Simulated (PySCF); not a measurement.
A homologous series of growing length: n-germane mercapto/mercapto. Isolated molecules, 0 K electronic values unless said otherwise. One relaxed conformer stands for each flexible species; it need not be the lowest. Strings in code marks are SMILES. All members: neutral, multiplicity 1. Level: r2SCAN-D4/def2-TZVP // B3LYP-D3(BJ)/def2-SVP (PySCF), beside PBE-D3(BJ)/def2-TZVP // B3LYP-D3(BJ)/def2-SVP (PySCF) at the same geometries. 

```csv
species,"HOMO–LUMO gap, PBE (eV)","HOMO–LUMO gap, r2SCAN-D4 (eV)"
`[SH][GeH2][GeH2][GeH2][GeH2][GeH2][GeH2][SH]`,3.61,4.02
`[SH][GeH2][GeH2][GeH2][GeH2][SH]`,3.78,4.21
`[SH][GeH2][GeH2][GeH2][SH]`,3.84,withheld
`[SH][GeH2][GeH2][SH]`,4.13,4.60
"`[SH][GeH2][SH]` (H–S–Ge–S torsion -140°, S–Ge–S–H torsion -140°)",4.73,5.29
```

Q: Fit y = a + b·x, y being the HOMO–LUMO gap at the first level, to the 4 complete rows by least squares, with x = the PBE value in eV. Give a, b and the rms residual, and predict the withheld value.

A: Means of the 4 rows: x̄ = 4.0625, ȳ = 4.53 eV. Σ(x − x̄)² = 0.73468 and Σ(x − x̄)(y − ȳ) = 0.8332, so b = 1.134 and a = ȳ − b·x̄ = -0.077 eV. The rms residual is 0.004 eV. At x = 3.84 the line gives 4.28 eV. The run for `[SH][GeH2][GeH2][GeH2][SH]` gave 4.29 eV, so the line agrees to about 0.01 eV, the rounding of the table.

Codes: PySCF.
